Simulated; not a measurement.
All-electron atom: Cn I in [Rn] 5f12 6d10 7s2 7p2 (a chosen configuration; the ground configuration is not known).

Method: scalar-relativistic Kohn-Sham, PBE, spin-unpolarised, spherical densities, finite nucleus; Fermi nuclear charge, rms radius 6.07 fm (estimated from 0.836 A^(1/3) + 0.57 fm); computed with a radial shooting solver on a logarithmic mesh with Libxc functionals.

Energy parts (eV):
| part | energy |
|---|---|
| total | -1276297.55 |
| kinetic | 1688933.93 |
| electron-nucleus | -3398969.26 |
| Hartree | 452269.59 |
| exchange-correlation | -18531.81 |

Orbitals (lengths in bohr, moments of r in powers of bohr; r(90%) holds 90 % of the orbital's charge):
orbital,occ.,eigenvalue (eV),<r>,<r^2>,r(90%),<1/r>
1s,2,-192173.4,0.009809,0.0001407,0.0187,187.1
2s,2,-39136.92,0.04119,0.002044,0.0653,44.17
2p,6,-29415.47,0.04156,0.002131,0.0684,31.38
3s,2,-10503.85,0.1076,0.01331,0.159,15.73
3p,6,-7910.399,0.1173,0.01600,0.176,12.28
3d,10,-6333.994,0.1083,0.01369,0.167,11.04
4s,2,-3013.613,0.2295,0.05946,0.328,6.876
4p,6,-2174.300,0.2577,0.07539,0.371,5.583
4d,10,-1574.518,0.2662,0.08135,0.391,4.991
4f,14,-1017.981,0.2526,0.07351,0.384,4.631
5s,2,-795.8540,0.4524,0.2288,0.636,3.260
5p,6,-515.8177,0.5229,0.3066,0.739,2.668
5d,10,-296.4714,0.5879,0.3909,0.845,2.285
6s,2,-153.3409,0.9118,0.9253,1.28,1.508
5f,12,-94.9373,0.6926,0.5553,1.04,1.868
6p,6,-75.2006,1.131,1.429,1.60,1.169
6d,10,-17.3273,1.566,2.815,2.33,0.8279
7s,2,-14.7114,2.230,5.602,3.23,0.5745
7p,2,-3.2219,3.646,15.48,5.58,0.3456

The highest occupied level is 7p at -3.222 eV. The density falls to 0.001 e/bohr^3 at r = 4.88 bohr.

Run time: the calculation behind this took 0.16 s (wall time) on one thread (processor not recorded).
